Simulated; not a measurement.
Values are calculated unless marked as measured or tabulated.
Lv XIII, configuration [Rn] 5f14 6d(3/2: 3, 5/2: 1) (not the ground configuration).

Code: a radial shooting solver on a logarithmic mesh with Libxc functionals. Model: Dirac Kohn-Sham, BLYP, spin-unpolarised, spherical densities, finite nucleus; Fermi nuclear charge, rms radius 6.12 fm (estimated from 0.836 A^(1/3) + 0.57 fm).

Energy parts (Ry):
part                        energy
total                 -104405.4109
kinetic                155752.3982
electron-nucleus      -293861.7735
Hartree                 35207.6848
exchange-correlation    -1503.7203

Orbitals (lengths in bohr, moments of r in powers of bohr; <r^-3> diverges for s and p1/2):
| orbital | occ. | eigenvalue (Ry) | <r^-3> | <r^4> | <1/r> | <r^2> | small-component weight |
|---|---|---|---|---|---|---|---|
| 1s1/2 | 2 | -15521.77 | - | 4.950e-08 | 204.4 | 0.0001238 | 2.26e-01 |
| 2s1/2 | 2 | -3222.377 | - | 5.758e-06 | 55.60 | 0.001743 | 5.63e-02 |
| 2p1/2 | 2 | -3154.373 | - | 2.894e-06 | 57.03 | 0.001095 | 5.74e-02 |
| 2p3/2 | 4 | -2175.269 | 85140 | 9.977e-06 | 30.00 | 0.002242 | 4.19e-02 |
| 3s1/2 | 2 | -881.1966 | - | 0.0002100 | 19.23 | 0.01164 | 1.98e-02 |
| 3p1/2 | 2 | -845.0255 | - | 0.0001660 | 19.46 | 0.01005 | 2.00e-02 |
| 3p3/2 | 4 | -606.7753 | 23570 | 0.0004036 | 12.29 | 0.01603 | 1.54e-02 |
| 3d3/2 | 4 | -547.3040 | 4281 | 0.0002405 | 12.19 | 0.01167 | 1.53e-02 |
| 3d5/2 | 6 | -508.5925 | 2752 | 0.0002986 | 11.21 | 0.01317 | 1.44e-02 |
| 4s1/2 | 2 | -266.4125 | - | 0.003927 | 8.119 | 0.05235 | 7.80e-03 |
| 4p1/2 | 2 | -248.0151 | - | 0.003718 | 8.100 | 0.05033 | 7.77e-03 |
| 4p3/2 | 4 | -179.3041 | 7031 | 0.007920 | 5.672 | 0.07408 | 5.99e-03 |
| 4d3/2 | 4 | -150.1280 | 1259 | 0.007391 | 5.505 | 0.06982 | 5.76e-03 |
| 4d5/2 | 6 | -139.5002 | 777.5 | 0.008800 | 5.155 | 0.07641 | 5.41e-03 |
| 4f5/2 | 6 | -101.3196 | 214.1 | 0.006981 | 4.948 | 0.06457 | 5.05e-03 |
| 4f7/2 | 8 | -98.15493 | 192.3 | 0.007567 | 4.818 | 0.06742 | 4.91e-03 |
| 5s1/2 | 2 | -81.91540 | - | 0.05519 | 3.757 | 0.1996 | 3.03e-03 |
| 5p1/2 | 2 | -73.42468 | - | 0.05896 | 3.673 | 0.2049 | 2.93e-03 |
| 5p3/2 | 4 | -53.17350 | 2069 | 0.1229 | 2.735 | 0.2963 | 2.20e-03 |
| 5d3/2 | 4 | -40.65122 | 339.8 | 0.1557 | 2.539 | 0.3279 | 1.96e-03 |
| 5d5/2 | 6 | -37.85407 | 205.6 | 0.1857 | 2.395 | 0.3583 | 1.82e-03 |
| 5f5/2 | 6 | -22.86095 | 44.67 | 0.3233 | 2.064 | 0.4530 | 1.41e-03 |
| 5f7/2 | 8 | -22.22010 | 39.56 | 0.3521 | 2.012 | 0.4729 | 1.36e-03 |
| 6s1/2 | 2 | -27.07664 | - | 0.8099 | 1.730 | 0.7694 | 9.92e-04 |
| 6p1/2 | 2 | -23.76124 | - | 0.9882 | 1.637 | 0.8455 | 9.07e-04 |
| 6p3/2 | 4 | -18.75602 | 504.8 | 2.055 | 1.268 | 1.225 | 6.53e-04 |
| 6d3/2 | 3 | -14.43315 | 71.32 | 3.468 | 1.101 | 1.577 | 5.12e-04 |
| 6d5/2 | 1 | -13.84785 | 43.40 | 4.051 | 1.050 | 1.707 | 4.78e-04 |

The highest occupied level is 6d5/2 at -188.41 eV. The electron density at the nucleus is 5.053e+07 e/bohr^3. The density falls to 0.001 e/bohr^3 at r = 2.46 bohr. Summed over all electrons, <r^2> = 28.94 bohr^2, which gives a Langevin (diamagnetic) susceptibility term of -22.9 x 10^-6 cm^3/mol.

The run behind this needed 0.18 s on one thread (processor not recorded).
